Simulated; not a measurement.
All-electron atom: the nobelium ion No99+ in [He] 2s1.

Calculated with a radial shooting solver on a logarithmic mesh with Libxc functionals: Dirac Kohn-Sham, LB94 model potential, spin-unpolarised, spherical densities, finite nucleus; Fermi nuclear charge, rms radius 5.9 fm (estimated from 0.836 A^(1/3) + 0.57 fm).

Energy parts (hartree):
part                   energy
kinetic            20666.0710
electron-nucleus  -34726.7597
Hartree              237.0168
(The LB94 potential has no energy functional, so no total or exchange-correlation energy is given.)

Orbitals (lengths in bohr, moments of r in powers of bohr):
[
 {"orbital": "1s1/2", "occ.": "2", "eigenvalue (hartree)": "-6097.011", "<1/r>": "150.1"},
 {"orbital": "2s1/2", "occ.": "1", "eigenvalue (hartree)": "-1569.738", "<1/r>": "40.61"}
]

The highest occupied level is 2s1/2 at -42715 eV. Summed over all electrons, <r^2> = 0.002960 bohr^2, which gives a Langevin (diamagnetic) susceptibility term of -0.00234 x 10^-6 cm^3/mol. For comparison, the ionisation energy in NIST's Atomic Spectra Database is 42632 eV (theoretical). In exact Kohn-Sham theory the highest level is minus the ionisation energy, but local and semilocal functionals leave it too shallow, through self-interaction and a potential that decays too fast; potentials with the right tail come closer.

Beside tabulated values, note that spin-unpolarised runs miss the spin-polarisation part of the exchange energy of open shells.

Timing: the calculation behind this took 0.04 s of wall time on one thread (processor not recorded).
